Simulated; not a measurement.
Species: Rb3+. Configuration: [Ar] 3d9 4s2 4p4 4d1 (not the ground configuration). Calculated with a radial shooting solver on a logarithmic mesh with Libxc functionals: Dirac Kohn-Sham, PBE, spin-unpolarised, spherical densities, finite nucleus; open shells are shared between the two j in proportion to 2j + 1; Fermi nuclear charge, rms radius 4.2036 fm.

Radial electron density D(r) = 4 pi r^2 rho(r):

r (bohr),D(r) (e/bohr)
0.002783,3.369
0.003683,5.405
0.004912,8.592
0.006551,13.25
0.008737,19.64
0.01165,27.59
0.01542,35.92
0.02057,43.14
0.02743,46.42
0.03658,44.44
0.04879,39.81
0.06456,39.05
0.08611,46.22
0.1148,54.85
0.1532,51.70
0.2043,37.54
0.2703,31.10
0.3605,36.96
0.4809,35.65
0.6414,20.90
0.8554,9.301
1.141,6.729
1.51,5.352
2.013,2.503
2.685,0.6566
3.582,0.1075
4.777,0.01019
6.321,0.0004162

D(r) has 3 maxima, at r = 0.0283, 0.125, 0.410 bohr, and minima at 0.0582, 0.264 bohr, inside which lie 2.07, 11.04 electrons.

Cost: the calculation behind this needed 0.15 s on one thread (processor not recorded).
